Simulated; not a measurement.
`COC1OC(OC2OC(C)c3ccccc32)c2ccccc21`, relaxed as a singlet with RKS r2SCAN-D4/def2-SVP, starting from the GFN2-xTB geometry. Force threshold 0.03 eV/Å.

Start:

| atom | x (Å) | y (Å) | z (Å) |
| --- | --- | --- | --- |
| C1 | 2.952 | -1.783 | 1.991 |
| O2 | 1.711 | -1.278 | 2.430 |
| C3 | 1.692 | 0.108 | 2.591 |
| O4 | 1.843 | 0.819 | 1.373 |
| C5 | 0.578 | 1.219 | 0.879 |
| O6 | 0.086 | 0.344 | -0.098 |
| C7 | 0.812 | 0.385 | -1.309 |
| O8 | 0.559 | 1.560 | -2.039 |
| C9 | -0.459 | 1.313 | -3.015 |
| C10 | -1.835 | 1.765 | -2.520 |
| C11 | -0.421 | -0.176 | -3.212 |
| C12 | -1.007 | -0.975 | -4.172 |
| C13 | -0.835 | -2.349 | -4.074 |
| C14 | -0.106 | -2.904 | -3.033 |
| C15 | 0.486 | -2.099 | -2.069 |
| C16 | 0.325 | -0.735 | -2.183 |
| C17 | -0.331 | 1.169 | 2.074 |
| C18 | -1.623 | 1.621 | 2.240 |
| C19 | -2.228 | 1.418 | 3.473 |
| C20 | -1.556 | 0.772 | 4.500 |
| C21 | -0.263 | 0.303 | 4.323 |
| C22 | 0.336 | 0.515 | 3.099 |
| H23 | 2.832 | -2.862 | 1.925 |
| H24 | 3.744 | -1.537 | 2.708 |
| H25 | 3.221 | -1.373 | 1.013 |
| H26 | 2.531 | 0.425 | 3.237 |
| H27 | 0.708 | 2.224 | 0.447 |
| H28 | 1.888 | 0.357 | -1.086 |
| H29 | -0.173 | 1.874 | -3.912 |
| H30 | -2.091 | 1.213 | -1.618 |
| H31 | -2.585 | 1.575 | -3.284 |
| H32 | -1.815 | 2.828 | -2.291 |
| H33 | -1.578 | -0.544 | -4.980 |
| H34 | -1.280 | -2.993 | -4.818 |
| H35 | 0.004 | -3.976 | -2.972 |
| H36 | 1.049 | -2.524 | -1.253 |
| H37 | -2.143 | 2.116 | 1.435 |
| H38 | -3.237 | 1.767 | 3.632 |
| H39 | -2.048 | 0.629 | 5.451 |
| H40 | 0.260 | -0.212 | 5.114 |

(1) Estimate the energy that the relaxation releases and the steps that it takes.

(2) Does the start keep its bonding?

(3) Predict the relaxed structure.

## Answers

(1) 2.9 kcal/mol, in 7 steps; 27 s on 2 threads of AMD EPYC 7R13 on a shared host and a share (18 GiB) of an NVIDIA H100 80GB HBM3. No frequencies were taken in this run, so the end may be a saddle point.

(2) By distances, no bond broke or formed. The bond that changes most is C19–C20, from 1.39 to 1.40 Å (atoms count from 1).

(3) 
```
atom   x (Å)   y (Å)   z (Å)
  C1   3.032  -1.779   2.096
  O2   1.774  -1.301   2.521
  C3   1.724   0.086   2.632
  O4   1.874   0.758   1.382
  C5   0.616   1.196   0.883
  O6   0.101   0.334  -0.102
  C7   0.807   0.411  -1.332
  O8   0.507   1.588  -2.046
  C9  -0.490   1.335  -3.053
 C10  -1.851   1.863  -2.617
 C11  -0.457  -0.162  -3.225
 C12  -1.086  -0.988  -4.157
 C13  -0.904  -2.372  -4.049
 C14  -0.123  -2.917  -3.019
 C15   0.492  -2.085  -2.076
 C16   0.324  -0.709  -2.207
 C17  -0.297   1.157   2.076
 C18  -1.608   1.604   2.221
 C19  -2.246   1.386   3.447
 C20  -1.588   0.716   4.489
 C21  -0.278   0.252   4.327
 C22   0.357   0.494   3.112
 H23   2.984  -2.877   2.102
 H24   3.842  -1.450   2.778
 H25   3.273  -1.429   1.076
 H26   2.560   0.442   3.271
 H27   0.773   2.200   0.449
 H28   1.891   0.411  -1.119
 H29  -0.153   1.859  -3.967
 H30  -2.175   1.342  -1.702
 H31  -2.605   1.699  -3.403
 H32  -1.789   2.943  -2.411
 H33  -1.705  -0.572  -4.959
 H34  -1.377  -3.038  -4.776
 H35  -0.001  -4.002  -2.950
 H36   1.081  -2.501  -1.254
 H37  -2.126   2.107   1.399
 H38  -3.272   1.736   3.595
 H39  -2.109   0.551   5.437
 H40   0.230  -0.288   5.131
```
Bond lengths: 17 × C–C 1.39 to 1.52 Å; 8 × C–O 1.39 to 1.44 Å; 18 × C–H 1.09 to 1.11 Å.
